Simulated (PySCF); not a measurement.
**Computed structure and properties of Ra(P5)2**

System: Ra(P5)2 (singlet); start: template (D5d). Method: PySCF 2.14.0, RKS PBE, Ra CRENBL with ECP78, P def2-SVP; non-relativistic Hamiltonian with scalar-relativistic core potentials where named; density fitting; no spin-orbit coupling.

Input of the relaxation:

```python
mol = gto.M(atom='''
Ra     0.00000    -0.00000     0.00000
P     -0.00000     1.79998     2.73000
P     -1.71189     0.55622     2.73000
P     -1.05800    -1.45622     2.73000
P      1.05801    -1.45621     2.73000
P      1.71188     0.55623     2.73000
P      0.00000    -1.79998    -2.73000
P     -1.71188    -0.55623    -2.73000
P     -1.05801     1.45621    -2.73000
P      1.05800     1.45622    -2.73000
P      1.71189    -0.55622    -2.73000''',
    basis={'Ra': 'CRENBL', 'P': 'def2-SVP'},
    ecp={'Ra': 'CRENBL'},
    charge=0, spin=0)
mf = dft.RKS(mol, xc='PBE')
mf.grids.atom_grid = (50, 194)
mf = mf.density_fit()  # fitting sets: Ra AutoAux, P def2-universal-JKFIT
mf.conv_tol = 1e-08; mf.max_cycle = 55
mf.kernel(dm0)  # dm0: converged density of the start geometry
# quasi-Newton relaxation in Cartesian coordinates to a largest gradient under 0.00045 Eh/bohr, steps kept in the point group
```

Run from Python with OMP_NUM_THREADS=4; the lines above give its settings. Where DIIS fails, smearing, a level shift and second-order steps follow.
It took 92 s on 4 threads of Intel(R) Xeon(R) Platinum 8488C (Sapphire Rapids), on a shared host, from the converged density of the start.

Course of the relaxation:

```csv
step,energy above end (eV),largest force component within the symmetry (eV/Å)
0,0.6426,0.649
1,0.4181,0.350
2,0.1631,0.197
3,0.0564,0.192
4,0.0093,0.119
5,0.0004,0.030
6,0.0000,0.006
7,0.0000,0.001
```

Relaxed geometry (D5d):

```xyz
11

Ra    0.0000    0.0000    0.0000
P     0.0000    1.8214    3.0266
P    -1.7322    0.5628    3.0266
P    -1.0706   -1.4735    3.0266
P     1.0706   -1.4735    3.0266
P     1.7322    0.5628    3.0266
P     0.0000   -1.8214   -3.0266
P    -1.7322   -0.5628   -3.0266
P    -1.0706    1.4735   -3.0266
P     1.0706    1.4735   -3.0266
P     1.7322   -0.5628   -3.0266
```

```
    contact      Å
Ra1–P2 (P5)  3.532
Ra1–P7 (P5)  3.532
```

On the finer grid (75, 302):

```
HOMO                                                          : -6.33 eV
LUMO                                                          : -3.97 eV
Dipole about the centre of mass                               : 0.00 D
Set of Mulliken populations of Ra1 outside the core potential : s 2.18, p 6.33, d 0.61
D3(BJ) dispersion energy (not in the energies)                : -0.932 eV
```

```csv
atom,Mulliken (e),Löwdin (e),spin (e)
Ra1,0.88,-0.25,0.00
P2,-0.09,0.02,0.00
P3,-0.09,0.02,0.00
P4,-0.09,0.02,0.00
P5,-0.09,0.02,0.00
P6,-0.09,0.02,0.00
P7,-0.09,0.02,0.00
P8,-0.09,0.02,0.00
P9,-0.09,0.02,0.00
P10,-0.09,0.02,0.00
P11,-0.09,0.02,0.00
```

On the grid (50, 194), as all that follows. Harmonic modes: a minimum within the noise of the softest modes; lowest -14 cm⁻¹ (negative: unstable), highest 477 cm⁻¹, zero-point energy 0.451 eV.

Taking off one P5 (charge -1, singlet; the rest: singlet) in vacuum, both parts rigid, costs 5.61 eV; the small basis without counterpoise inflates it. Most of it is the attraction of opposite charges; other ways to part are cheaper, and one spin state was tried for the rest.

Rigid scan of P5 along the line from its metal:

```tsv
distance to the ring centre (Å)	energy (eV)
2.73	0.267
2.83	0.109
2.93	0.025
3.03	0.000
3.13	0.019
3.23	0.073
3.43	0.246
3.73	0.593
4.13	1.089
4.63	1.652
```

One start shape was tried, so this needn't be the lowest isomer.
